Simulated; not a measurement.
The numbers below are computed, except where a source is named.
Species: Og I. Configuration: [Rn] 5f14 6d10 7p6 6f2 (a chosen configuration; the ground configuration is not known). Level of theory: scalar-relativistic Kohn-Sham, r2SCAN, spin-polarised, spherical densities, finite nucleus; open shells are filled with parallel spins first (spin-orbit coupling, left out, can overturn this in heavy ions); meta-GGA in the generalised Kohn-Sham scheme; Fermi nuclear charge, rms radius 6.14 fm (estimated from 0.836 A^(1/3) + 0.57 fm) (a radial shooting solver on a logarithmic mesh with Libxc functionals).

Unscreened Slater integrals over Kohn-Sham orbitals (eV). They are taken over the spin-up orbitals. Empty in this configuration: 7s.

F0(6f,6f): 3.0008
F2(6f,6f): 1.1401
F4(6f,6f): 0.67907
F6(6f,6f): 0.47860
F0(6f,7p): 4.6385
F2(6f,7p): 1.5284
G2(6f,7p): 1.1817
G4(6f,7p): 0.79450
F0(6f,6d): 5.0726
F2(6f,6d): 1.0699
F4(6f,6d): 0.55193
G1(6f,6d): 0.86237
G3(6f,6d): 0.52670
G5(6f,6d): 0.37394
F0(6f,6p): 5.1434
F2(6f,6p): 0.80604
G2(6f,6p): 0.31092
G4(6f,6p): 0.21620
F0(6f,7s): 4.9157
G3(6f,7s): 0.82251
F0(7p,7p): 10.108
F2(7p,7p): 5.5874
F0(7p,6d): 12.164
F2(7p,6d): 4.4193
G1(7p,6d): 1.6740
G3(7p,6d): 1.4486
F0(7p,6p): 12.555
F2(7p,6p): 3.4596
G0(7p,6p): 0.53740
G2(7p,6p): 0.76349
F0(7p,7s): 11.436
G1(7p,7s): 5.7035
F0(6d,6d): 19.110
F2(6d,6d): 10.349
F4(6d,6d): 7.0671
F0(6d,6p): 21.181
F2(6d,6p): 10.894
G1(6d,6p): 12.587
G3(6d,6p): 8.0269
F0(6d,7s): 15.687
G2(6d,7s): 5.0408
F0(6p,6p): 24.446
F2(6p,6p): 13.439
F0(6p,7s): 16.582
G1(6p,7s): 2.2364
F0(7s,7s): 13.948

Derived for the open shells (J is the average intra-shell exchange parameter used in DFT+U). 6f: F4/F2 = 0.596, F6/F2 = 0.420, J = (286 F2 + 195 F4 + 250 F6)/6435 = 0.08984 eV.

Timing: the run behind this took 0.5 s (wall time) on one thread (processor not recorded).
